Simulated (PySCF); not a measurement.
(H2In-mu-NHMe)2, C2H12In2N2.
Bonds: In1–N4, In1–N9, N4–C5, N4–In6, In6–N9, N9–C10. Hydrogens: H2, H3 on In1; H11 on N4; H12, H13, H14 on C5; H7, H8 on In6; H15 on N9; H16, H17, H18 on C10.

The closed-shell ground state was solved at several levels (PySCF, density fitting, gas phase). The structure is a single PBE0-D3(BJ)/def2-SVP conformer in the gas phase; no vibrational or solvent corrections. Atoms past krypton carry effective core potentials; spin–orbit coupling is left out.

| level | basis functions | HOMO (eV) | LUMO (eV) | gap (eV) | dipole (D) |
| --- | --- | --- | --- | --- | --- |
| PBE0/def2-SVPD | 240 | -7.14 | -0.53 | 6.61 | 0.01 |
| wB97X-D/pcSseg-1 (def2-TZVP on In) | 228 | -8.93 | 0.93 | 9.86 | 0.10 |

(1) What might PBE0/pcSseg-1 (def2-TZVP on In) (228 basis functions) give for the same quantities?

(2) Over all these levels, which gives the widest orbital gap and which the narrowest?

(3) How far do the dipole and the HOMO energy spread over the levels?

Results:

(1) HOMO -7.11 eV, LUMO -0.58 eV, gap 6.53 eV, dipole 0.09 D.

(2) wB97X-D/pcSseg-1 (def2-TZVP on In) (range-separated hybrid) has the widest, 9.86 eV, and PBE0/pcSseg-1 (def2-TZVP on In) (global hybrid, 25 % exact exchange) the narrowest, 6.53 eV. The two share the basis. From the narrowest to the widest the HOMO moves by -1.82 eV and the LUMO by +1.51 eV.

(3) The dipole runs from 0.01 to 0.10 D (mean 0.07 D) and the HOMO from -8.93 to -7.11 eV.

Wall times with 18 atoms in the input: PBE0/pcSseg-1 In:def2-TZVP NMR shielding, 54 s; wB97X-D/pcSseg-1 In:def2-TZVP NMR shielding, 57 s; TDDFT PBE0/def2-SVPD, 78 s. They ran on one thread of Arm Neoverse V1. The times give a sense of scale, and aren't a controlled comparison. The hosts were shared, so the times are rough.
